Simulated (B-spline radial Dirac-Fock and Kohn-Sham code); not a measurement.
**Sg: non-radiative channels of the N6 vacancy**

System: atomic seaborgium, configuration [Rn] 5f14 6d4 7s2 (predicted ground configuration).

Input of the calculation (task.json; shells as n, l, electrons):

```json
{"items": [{
  "Z": 106,
  "q": 0,
  "cfg": [[1, 0, 2], [2, 0, 2], [2, 1, 6], [3, 0, 2], [3, 1, 6], [3, 2, 10], [4, 0, 2], [4, 1, 6], [4, 2, 10], [4, 3, 14], [5, 0, 2], [5, 1, 6], [5, 2, 10], [5, 3, 14], [6, 0, 2], [6, 1, 6], [6, 2, 4], [7, 0, 2]],
  "A": 269,
  "rrms": 5.9666,
  "do": ["binding", "quiet", "decay"],
  "holes": ["K", "L1", "L2", "L3", "M1", "M2", "M3", "M4", "M5", "N1", "N2", "N3", "N4", "N5", "N6", "N7"]
}]}
```

Run with: `python xray_run.py task.json out`

Model: independent-particle radiative and Coulomb Auger rates from relativistic LDA hole-state orbitals, with Dirac-Fock energies. Program: a B-spline atomic structure program. Kinetic energies are configuration averages from the vacuum level; the two-hole energies are estimated from single-hole states.

```
transition  kinetic energy (eV)  width (meV)  share (%)
   N6-O2O4                42.55         13.1        1.1
   N6-O2O5                60.93         47.0        3.9
   N6-O1O6                131.5         93.2        7.6
   N6-O1O7                135.4         24.1        2.0
   N6-O3O4                182.8         39.0        3.2
   N6-O3O5                205.7         24.8        2.0
   N6-O2O6                230.1         86.6        7.1
   N6-O2O7                233.2         17.9        1.5
   N6-O3O6                372.0          128       10.5
   N6-O4O6                517.9          114        9.4
   N6-O5O6                537.2          173       14.2
   N6-O6P1                642.2         16.2        1.3
   N6-O6P2                677.0         15.4        1.3
   N6-O6P3                703.9         19.6        1.6
   N6-O6O6                705.2          115        9.4
   N6-O6O7                708.4          188       15.4
```

The listed channels hold 91 % of the non-radiative rate. Summed by principal shells, of 1.22 eV in all: NOO 90.9 %, NOP 8.4 %, NNP 0.3 %, NOQ 0.3 %.
